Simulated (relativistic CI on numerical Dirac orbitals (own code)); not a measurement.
Radial Dirac CI calculation of Cm IV.

Command:

```sh
python run_levels.py task.json out
```

Input:

```
atom Cm  Z=96  charge=3  electrons=93
nucleus A=247  rms_radius_fm=5.8153
hamiltonian dirac-coulomb  breit=on  qed=off  c_scale=0.8
orbitals kli  potential=per-configuration
slater_scale 1
correlation none
mixing on
grid step=0.0125 r_max=64.9
scf mixing=0.4 start=green max_iterations=150 tolerance=1e-05 node_fill=0.05
configurations
  [Rn] 5f7
end
```

Output:

```
SCF 1: [Rn] 5f7
 iter      energy (Ha)   residual   last orbital (Ha)
    1    -34101.395691   4.34e+00     -3.75810
    2    -34200.749710   1.91e+00     -2.25591
    3    -34210.891933   6.27e-01     -1.93548
    4    -34212.104091   2.89e-01     -2.06046
    5    -34212.374761   1.01e-01     -1.98512
    6    -34212.405938   1.10e-02     -1.92857
    7    -34212.407196   1.11e-02     -1.92883
    8    -34212.411149   1.51e-03     -1.93570
    9    -34212.410858   6.69e-05     -1.93481
   10    -34212.410851   3.37e-06     -1.93477
orbital energies (Ha): 5p3/2 -9.5329  5d3/2 -5.7085  5d5/2 -5.0919  6s -3.9039  6p1/2 -2.9642  6p3/2 -1.9348  5f5/2 -1.2341  5f7/2 -1.1659
configuration averages (Ha): Dirac-Coulomb, Breit, QED
  5f7                         -34212.410851   80.312426    0.000000
levels: no., configuration, term, J, E (cm-1), weight
   1 5f7                    8S*  7/2              0.0  0.75
   2 5f7                    4D*  7/2          19116.6  0.18
   3 5f7                    6P*  5/2          23563.1  0.43
   4 5f7                    6I*  7/2          24556.7  0.40
   5 5f7                    6I*  9/2          26037.9  0.46
   6 5f7                    6P*  3/2          26338.7  0.58
   7 5f7                    6I*  17/2         28087.9  0.62
   8 5f7                    6I*  11/2         28694.5  0.66
   9 5f7                    6I*  13/2         29857.8  0.70
  10 5f7                    6I*  15/2         30348.3  0.76
  11 5f7                    6D*  9/2          30709.2  0.43
  12 5f7                    6D*  7/2          33309.7  0.30
  13 5f7                    4G*  5/2          35568.3  0.21
  14 5f7                    6I*  7/2          35627.1  0.24
lowest total energy -34132.452820 Ha
end: converged
```

Against the reference input this run has: QED terms off, SCF tolerance 1e-05, speed of light × 0.8. The reference run ends at -31248.316911 Ha with Breit and QED terms. With a changed speed of light or nuclear radius the levels are not those of the real ion, and the QED model is not rescaled.

With so few configurations and no correlation, terms lie too far apart (by 10 to 50 % or more near neutrality), their order can be wrong, and levels of other configurations are missing.
